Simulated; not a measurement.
The numbers below are computed, except where a source is named.
Species: U4+. Configuration: [Xe] 4f14 5d10 5f2 6s1 6p6 7p1 (not the ground configuration). Code: a radial shooting solver on a logarithmic mesh with Libxc functionals. Model: Dirac Kohn-Sham, BLYP, spin-unpolarised, spherical densities, point nucleus; open shells are shared between the two j in proportion to 2j + 1.

Spin-orbit splittings of the eigenvalues, e(l+1/2) - e(l-1/2), with zeta = 2 splitting/(2l+1) and mean radii in bohr:

shell  occ.  splitting (eV)  zeta (eV)  <r> j=l-1/2  <r> j=l+1/2
2p        6            3831       2554      0.04576      0.05599
3p        6           882.7      588.5       0.1382       0.1566
3d       10           179.0      71.59       0.1351       0.1405
4p        6           230.2      153.4       0.3183       0.3549
4d       10           42.30      16.92       0.3516       0.3626
4f       14           11.02      3.149       0.3520       0.3574
5p        6           54.68      36.45       0.6938       0.7722
5d       10           8.176      3.270       0.8628       0.8900
5f        2           1.036     0.2961        1.275        1.298
6p        6           10.46      6.974        1.566        1.750
6d        0           1.162     0.4647        2.229        2.294
7p        1           2.511      1.674        3.319        3.616

Cost: the run behind this needed 0.23 s of wall time on one thread (processor not recorded).
